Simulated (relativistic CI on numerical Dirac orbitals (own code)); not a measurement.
## Line list: Electric-dipole lines, Fr XLII

Computed by Dirac-Coulomb-Breit CI, separate exchange-only KLI orbitals for each configuration, model QED (radiative potential, 1s self-energy scaled to tabulated hydrogen-like ionisation energies), unscaled Slater integrals (own radial code, finite nucleus).

Configuration list (outside the closed core [Ar] 3d10): 4s2.4p6.4d10, 4s2.4p6.4d9.4f, 4s2.4p5.4d10.4f, 4s.4p6.4d10.4f, 4s2.4p6.4d9.5s, 4s2.4p6.4d9.5p, 4s2.4p6.4d9.5d, 4s2.4p5.4d10.5s, 4p6.4d10.4f2, 4p6.4d9.4f3, 4p5.4d10.4f3, 4p6.4d9.4f2.5s, 4p6.4d9.4f2.5p, 4p6.4d9.4f2.5d. Double excitations out of closed p, d and f shells are left out; levels of such configurations are missing from the list, as are those of other unlisted configurations, and high levels can miss mixing partners. These lack a partner that the ground configuration has and come out too high: 4s2.4p5.4d10.5s.

| λ vac (Å) | Lower | Upper | A (s⁻¹) | log gf | S velocity/length |
| --- | --- | --- | --- | --- | --- |
| 13.516 | 4s2.4p6.4d10 1S_0 [1] | 4s2.4p5.4d10.5s 1P°_1 [65] | 6.92e+12 | -0.24 | 0.92 |
| 15.899 | 4s2.4p6.4d10 1S_0 [1] | 4s2.4p6.4d9.5p 1P°_1 [44] | 5.10e+12 | -0.24 | 0.98 |
| 16.677 | 4s2.4p6.4d10 1S_0 [1] | 4s2.4p6.4d9.5p 3D°_1 [38] | 3.63e+12 | -0.34 | 0.93 |
| 20.045 | 4s2.4p6.4d9.4f 3H°_5 [4] | 4s2.4p6.4d9.5d 3G_4 [51] | 9.28e+11 | -0.30 | 0.93 |
| 27.749 | 4s2.4p6.4d9.4f 1D°_2 [15] | 4s2.4p5.4d10.4f 3F_2 [39] | 2.49e+12 | 0.16 | 0.89 |
| 27.963 | 4s2.4p6.4d9.4f 3D°_2 [17] | 4s2.4p5.4d10.4f 3D_3 [40] | 2.17e+12 | 0.25 | 0.90 |
| 28.065 | 4s2.4p6.4d9.4f 1H°_5 [18] | 4s2.4p5.4d10.4f 3G_4 [41] | 4.07e+12 | 0.64 | 0.90 |
| 28.095 | 4s2.4p6.4d9.4f 3H°_4 [14] | 4s2.4p5.4d10.4f 3G_3 [37] | 4.21e+12 | 0.54 | 0.91 |
| 28.099 | 4s2.4p6.4d9.5s 3D_2 [33] | 4s2.4p5.4d10.5s 3P°_1 [75] | 5.94e+12 | 0.32 | 0.85 |
| 28.174 | 4s2.4p6.4d9.4f 3G°_3 [16] | 4s2.4p5.4d10.4f 3F_2 [39] | 2.02e+12 | 0.08 | 0.90 |
| 28.381 | 4s2.4p6.4d9.4f 3G°_4 [20] | 4s2.4p5.4d10.4f 3G_4 [41] | 1.85e+12 | 0.30 | 0.93 |
| 28.439 | 4s2.4p6.4d9.4f 3F°_3 [19] | 4s2.4p5.4d10.4f 3D_3 [40] | 2.31e+12 | 0.29 | 0.93 |
| 28.512 | 4s2.4p6.4d9.4f 3G°_4 [20] | 4s2.4p5.4d10.4f 3D_3 [40] | 1.78e+12 | 0.18 | 0.90 |
| 28.690 | 4s2.4p6.4d9.4f 3G°_3 [16] | 4s2.4p5.4d10.4f 3G_3 [37] | 1.69e+12 | 0.16 | 0.94 |
| 35.173 | 4s2.4p6.4d10 1S_0 [1] | 4s2.4p6.4d9.4f 1P°_1 [21] | 8.37e+12 | 0.67 | 0.69 |
| 35.189 | 4s2.4p5.4d10.4f 1F_3 [27] | 4s.4p6.4d10.4f 1F°_3 [63] | 1.23e+12 | 0.20 | 0.94 |
| 35.302 | 4s2.4p5.4d10.4f 3G_5 [26] | 4s.4p6.4d10.4f 3F°_4 [61] | 2.11e+12 | 0.55 | 0.94 |
| 35.380 | 4s2.4p5.4d10.4f 3G_4 [24] | 4s.4p6.4d10.4f 3F°_3 [55] | 2.09e+12 | 0.44 | 0.93 |
| 36.164 | 4s2.4p5.4d10.4f 3F_4 [28] | 4s.4p6.4d10.4f 3F°_4 [61] | 9.51e+11 | 0.22 | 0.94 |
| 42.745 | 4s2.4p6.4d9.4f 1D°_2 [9] | 4s2.4p5.4d10.4f 1D_2 [29] | 6.79e+11 | -0.03 | 0.82 |
| 43.931 | 4s2.4p6.4d9.4f 3F°_4 [10] | 4s2.4p5.4d10.4f 3F_4 [28] | 5.61e+11 | 0.16 | 0.88 |
| 44.188 | 4s2.4p6.4d9.4f 3H°_5 [4] | 4s2.4p5.4d10.4f 3G_4 [24] | 1.38e+12 | 0.56 | 0.86 |
| 44.195 | 4s2.4p6.4d9.5s 1D_2 [31] | 4s2.4p5.4d10.5s 1P°_1 [65] | 1.95e+12 | 0.23 | 0.79 |
| 44.242 | 4s2.4p6.4d9.4f 3H°_6 [8] | 4s2.4p5.4d10.4f 3G_5 [26] | 1.34e+12 | 0.63 | 0.86 |
| 44.257 | 4s2.4p6.4d9.4f 3F°_3 [6] | 4s2.4p5.4d10.4f 3F_3 [25] | 4.96e+11 | 0.01 | 0.89 |
| 44.287 | 4s2.4p6.4d9.4f 3G°_5 [11] | 4s2.4p5.4d10.4f 3F_4 [28] | 1.01e+12 | 0.43 | 0.86 |
| 44.294 | 4s2.4p6.4d9.5s 3D_3 [30] | 4s2.4p5.4d10.5s 3P°_2 [64] | 1.82e+12 | 0.43 | 0.77 |
| 44.308 | 4s2.4p6.4d9.4f 3P°_1 [3] | 4s2.4p5.4d10.4f 3D_1 [22] | 6.71e+11 | -0.23 | 0.86 |
| 44.349 | 4s2.4p6.4d9.4f 3D°_2 [5] | 4s2.4p5.4d10.4f 3D_2 [23] | 6.38e+11 | -0.03 | 0.88 |
| 44.401 | 4s2.4p6.4d9.4f 3G°_4 [7] | 4s2.4p5.4d10.4f 3F_3 [25] | 1.10e+12 | 0.36 | 0.86 |
| 44.601 | 4s2.4p6.4d9.4f 3F°_4 [10] | 4s2.4p5.4d10.4f 1F_3 [27] | 6.43e+11 | 0.13 | 0.85 |
| 44.939 | 4s2.4p6.4d9.4f 3F°_3 [6] | 4s2.4p5.4d10.4f 3D_2 [23] | 7.25e+11 | 0.04 | 0.86 |
| 45.034 | 4s2.4p6.4d9.4f 3G°_4 [7] | 4s2.4p5.4d10.4f 3G_4 [24] | 2.36e+11 | -0.19 | 0.90 |
| 45.139 | 4s2.4p6.4d9.4f 3D°_3 [12] | 4s2.4p5.4d10.4f 1F_3 [27] | 6.42e+11 | 0.14 | 0.89 |
| 45.652 | 4s2.4p6.4d9.4f 3G°_5 [11] | 4s2.4p5.4d10.4f 3G_5 [26] | 2.67e+11 | -0.04 | 0.92 |
| 67.997 | 4s2.4p6.4d9.5p 3F°_3 [35] | 4s2.4p6.4d9.5d 3F_3 [53] | 4.25e+11 | 0.31 | 0.98 |
| 68.082 | 4s2.4p6.4d9.5p 3P°_2 [34] | 4s2.4p6.4d9.5d 3D_2 [52] | 6.00e+11 | 0.32 | 0.98 |
| 68.731 | 4s2.4p6.4d9.5p 3F°_2 [36] | 4s2.4p6.4d9.5d 3G_3 [67] | 7.42e+11 | 0.57 | 1.01 |
| 68.945 | 4s2.4p6.4d9.5p 3F°_3 [35] | 4s2.4p6.4d9.5d 3G_4 [51] | 7.40e+11 | 0.68 | 1.02 |
| 86.572 | 4s2.4p6.4d9.5s 3D_2 [33] | 4s2.4p6.4d9.5p 3F°_3 [48] | 3.65e+11 | 0.46 | 1.01 |
| 86.628 | 4s2.4p6.4d9.5s 3D_3 [30] | 4s2.4p6.4d9.5p 3F°_4 [42] | 3.67e+11 | 0.57 | 1.00 |
| 104.48 | 4s2.4p6.4d9.5p 3D°_2 [49] | 4s2.4p6.4d9.5d 3F_3 [72] | 2.19e+11 | 0.40 | 0.99 |
| 104.89 | 4s2.4p6.4d9.5p 3D°_3 [45] | 4s2.4p6.4d9.5d 3F_4 [60] | 2.04e+11 | 0.48 | 1.00 |
| 104.92 | 4s2.4p6.4d9.5p 3F°_3 [48] | 4s2.4p6.4d9.5d 3G_4 [70] | 2.77e+11 | 0.61 | 1.00 |
| 104.94 | 4s2.4p6.4d9.5p 3F°_4 [42] | 4s2.4p6.4d9.5d 3G_5 [57] | 2.77e+11 | 0.70 | 1.00 |

Terms are leading LS components. Brackets give the number of a level in order of energy, since labels repeat. The list gives strong lines, with weight on those to low levels, among the lowest 200 of 2548 levels, so that lines to higher ones, which can be the strongest, are missing. Levels whose partners in the same complex of configurations lie outside the list can be far off, and so can their lines. Rates are taken at the computed energies, electric ones in the length gauge. A velocity-to-length ratio far from 1 marks an uncertain rate.

At this charge energies of transitions that change n are usually good to better than 1 %, and those within a shell (Δn = 0) to a few per cent.

LS names give the leading component of a level, which can be under half, so a name can repeat, a term be missing and a line seem to break the LS rules.

The run behind this took 1.4 s of wall time on one thread of Intel Xeon 6975P-C (Granite Rapids). The host was shared, so the time is rough.
